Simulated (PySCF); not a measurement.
A species of formula C7H9P has this rotational fingerprint, computed with CAM-B3LYP/def2-SVPD in PySCF (dipole) on a GFN2-xTB geometry, gas phase:

| Property | Result |
| --- | --- |
| Rotational constants | A = 2176, B = 1756, C = 983.7 MHz |
| Dipole components | \|μa\| = 0.00 D, \|μb\| = 2.12 D, \|μc\| = 0.01 D |
| Inertial defect | -6.25 u·Å² |
| κ | 0.30 |

Question: Which candidate fits, each taken in the one conformer that was computed?
A. `[CH3:1][CH2:2][c:3]1[cH:4][cH:5][cH:6][cH:7][p:8]1` with C1–C2–C3–C4 86°
B. `[CH3:1][c:2]1[cH:3][cH:4][cH:5][cH:6][c:7]1[PH2:8]` with C6–C7–P8–H -116° and -23°
C. `[CH3:1][PH:2][c:3]1[cH:4][cH:5][cH:6][cH:7][cH:8]1` with C1–P2–C3–C4 106°
D. `Cc1cpcc(C)c1`
E. `[CH2:1]=[CH:2][c:3]1[cH:4][pH:5][c:6]([CH3:7])[cH:8]1` with C1–C2–C3–C4 -178°
F. `[CH2:1]=[CH:2][P:3]1[CH:4]=[CH:5][CH2:6][CH:7]=[CH:8]1` with C1–C2–P3–C4 -146°, C2–P3–C4–C5 -133°, C4–C5–C6–C7 36°, C5–C6–C7–C8 -35°, C2–P3–C8–C7 133°

Answer: D. It is Cc1cpcc(C)c1, an asymmetric top. The candidates at the same level (rigid rotor, commonest isotopes):

```tsv
SMILES	A (MHz)	B (MHz)	C (MHz)	μa (D)	μb (D)	μc (D)	Δ (u·Å²)	point group	rotor
C=CP1C=CCC=C1	4002	1219	1035	0.46	0.04	1.05	-52.53	C1	asymmetric top
CCc1ccccp1	3125	1402	1054	0.09	1.46	0.07	-42.71	C1	asymmetric top
Cc1ccccc1P	2870	1498	997.3	0.58	0.22	0.55	-6.64	–	asymmetric top
CPc1ccccc1	3944	1110	977.5	0.50	0.01	1.15	-66.44	C1	near-prolate asymmetric top
Cc1cpcc(C)c1	2176	1756	983.7	0.00	2.12	0.01	-6.25	near C2	asymmetric top
C=Cc1c[pH]c(C)c1	3262	1211	894.1	0.13	0.67	0.51	-7.07	–	asymmetric top
```

`Cc1ccccc1P` has A 32 % too high; `CCc1ccccp1` has A 44 % too high; `C=CP1C=CCC=C1` has A 84 % too high; `CPc1ccccc1` has A 81 % too high; `C=Cc1c[pH]c(C)c1` has A 50 % too high. No structure here is proved a minimum.

Time and hardware: 6 timed runs behind this (TDDFT CAM-B3LYP/def2-SVPD; inputs of 17 atoms) took 35 s to 2.5 min of wall time each (median 97 s), on one thread of Arm Neoverse V1 (where recorded). Some hosts were shared with other jobs.
